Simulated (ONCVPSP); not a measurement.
**Building the ONCV potential for Th (PBE, scalar-relativistic).**

```
Element                 : Th
Generator               : ONCVPSP 4.0.1
Type                    : optimised norm-conserving Vanderbilt (ONCV)
Functional              : PBE
Relativity              : scalar-relativistic
Frozen core             : [Xe] 4f14 5d10
Valence charge          : 12
Reference configuration : 6s2 6p6 6d1 (charge +3)
Partial waves           : 6s: rc 2.10 bohr, ncon 4, nbas 7, qcut 4.8 1/bohr, local; 6p: rc 2.10 bohr, ncon 4, nbas 7, qcut 3.2 1/bohr, 1 projector; 6d: rc 4.00 bohr, ncon 4, nbas 8, qcut 3.6 1/bohr, 3 projectors, debl 2.8 Ha; f scattering state at 0.07 Ha: rc 3.55 bohr, ncon 4, nbas 7, qcut 3.1 1/bohr, 3 projectors, debl 3.7 Ha
Local potential         : the s channel
Core correction         : Teter function fitted to the true core (icmod 2), fcfact 0.35
```

In the d channel the program set the typed energies aside and used -0.841, 0.050, 2.850 Ha. In the f channel the program set the typed energies aside and used -0.951, 0.050, 3.750 Ha.

(1) Estimate the cutoffs (Ha) at which the residual kinetic energy of the hardest occupied pseudo-wave falls to 1 and 0.1 mHa per electron.

(2) Does the potential have ghost states?

(3) Which valence shell sets the plane-wave cutoff?

(4) Tests: 6s2 6p6 6d2 7s2; 6s2 6p6 6d2 7s1; 6s2 6p6 6d2; 5f1 6s2 6p6 6d2. Which has the largest error in its energy relative to the reference configuration, and how large is it?

## Answers

(1) 29 Ha and 35 Ha.

(2) Ghosts flagged at negative energy: f at -312.8 eV; GHOST(+) flagged for f at 314.1 eV, f at 475.8 eV. A true bound ghost makes a file unfit for plane-wave use.

(3) 6p: 29 Ha for 1 mHa per electron, against 10 Ha for 6s.

(4) 5f1 6s2 6p6 6d2, with +1464 meV (all-electron minus pseudo) on -29.93 eV.

The ONCVPSP run behind this needed 6.8 s (wall time) on one thread (processor not recorded).
